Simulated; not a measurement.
Reactions of CH$_{7}$BrO$_{2}$Si$_{2}$, SMILES `C[Si](O)(Br)O[SiH3]`.

Program: an electronic-structure code. Geometries: PBE0-D4/def2-TZVP. ΔE: electronic, gas phase. CBS: MP2 limit from def2 TZ/QZ plus the TZ coupled-cluster correction, frozen cores. This one scheme is used for every species, atoms too. Functionals use def2-TZVPP. No spin–orbit coupling; open shells (•) take unrestricted orbitals. Spin–orbit coupling would lower the free atoms: a little for C, O, Si; clearly for Br. For Br, Ge outer-core shells are correlated without core-valence functions, so the limit isn't a true one: a few kJ/mol of doubt a bond, and 10 to 20 or more in all where bonds break to atoms. Scalar relativity is left out up to krypton. One conformer a species, not always the lowest.

| reaction | ωB97X-V (kJ/mol) | r2SCAN-D4 (kJ/mol) | PBE-D4 (kJ/mol) | CCSD(T)/CBS(def2) (kJ/mol) |
| --- | --- | --- | --- | --- |
| `C[Si](O)(Br)O[SiH3]` + `[NH2][Ge][OH]` → `[NH2][Ge][O][SiH3]` + `C[Si](O)(O)Br` | 0 | -3 | -2 | 0 |
| `C[Si](O)(Br)O[SiH3]` + `N=CBO` → `CC(=N)BO` + `O[SiH](Br)O[SiH3]` | 46 | 48 | 47 | 48 |
| `C[Si](O)(Br)O[SiH3]` → Br• + C• + 7 H• + 2 O• + 2 Si• | 4848 | 4842 | 4843 | 4860 |
| `C[Si](O)(Br)O[SiH3]` + NH₃ → `C[Si](N)(O)O[SiH3]` + HBr | 42 | 44 | 47 | 44 |

Largest T1 diagnostic: 0.014, for `N=CBO`.

Wall times of runs on species here: PBE0-D4/def2-TZVP vibrational analysis (7 runs), 3.5 s to 3 min each. They ran on 2 to 4 threads of various AMD EPYC and Arm Neoverse processors, plus one NVIDIA H100 GPU for one of the runs. Shared hosts and GPUs; development build.
